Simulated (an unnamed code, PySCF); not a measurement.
System: SbF (charge 0, triplet). 
Geometry from a B3LYP-D3(BJ)/def2-TZVP (unnamed code) optimisation:
```
Sb
F 1 1.9374
```
Charge 0, spin multiplicity 3.

Quantity: vertical ionisation energy (to the doublet state of charge +1; each state is the SCF solution reached for its spin), in eV. Correlated levels leave the core frozen; radicals and triplets are spin-unrestricted; no spin-orbit term is included. Frozen are the shells of the preceding noble gas and the d and f shells that filled before the atom's block. Past Kr the def2 sets carry scalar-relativistic core potentials. Basis-set limits of correlation are two-point, X^-3; Hartree-Fock from the larger set.

| level | program | vertical ionisation energy (eV) | minus last row |
|---|---|---|---|
| SVWN5/def2-TZVPD | unnamed code | 8.91 | -0.02 |
| r2SCAN/def2-TZVPD | unnamed code | 9.00 | 0.07 |
| BHLYP/def2-TZVPD | unnamed code | 8.93 | 0.00 |
| CCSD/def2-QZVPPD | unnamed code | 8.91 | -0.02 |
| CCSD(T)/def2-SVPD | unnamed code | 8.77 | -0.16 |
| CCSD(T)/def2-TZVPPD | unnamed code | 8.85 | -0.08 |
| CCSD(T)/CBS(def2-TZVPPD,def2-QZVPPD) | unnamed code | 8.93 | 0.00 |

For comparison, minus the highest occupied orbital energy (PySCF): 9.24 eV at HF/def2-TZVPD, 5.40 eV at BP86/def2-TZVPD, 5.25 eV at M06-L/def2-TZVPD.
